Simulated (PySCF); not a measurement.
The second ionisation energy along the 6p block

Calculated with PySCF 2.14 from differences of total energies of unrestricted determinants, without spin-orbit coupling. Values in eV. The last column holds reference values (NIST; (s) semi-empirical, (t) theoretical, else measured). Unmarked ones compare directly (S terms, centres of terms, or small fine structure); those marked * lie between the lowest fine-structure levels and include a spin-orbit shift.

```tsv
element	configurations	UHF	MP2 (valence)	SCS-MP2 (valence)	CCSD (valence)	CCSD(T) (valence)	reference
Tl (def2-SVP with the def2 core potential (60 electrons), ECP)	[Xe] 4f14 5d10 6s2 → [Xe] 4f14 5d10 6s1	18.368	18.827	18.919	19.047	19.047	20.428
Pb (def2-SVP with the def2 core potential (60 electrons), ECP)	[Xe] 4f14 5d10 6s2 6p1 → [Xe] 4f14 5d10 6s2	13.168	13.288	13.271	13.341	13.347	13.869
Po (def2-SVP with the def2 core potential (60 electrons), ECP)	[Xe] 4f14 5d10 6s2 6p3 → [Xe] 4f14 5d10 6s2 6p2	17.470	17.714	17.629	17.708	17.711	19.3 ± 1.7 (s) *
```

For Po a determinant mixes LS terms or the coupling is close to jj, so these rows are model values.

"Valence" correlates the outer s and p shells and, in groups 3 to 12 and the f block, the outer d or f shell, open or full, or the next shell where the ion has no valence electron left; the wider scheme adds the next inner shell.
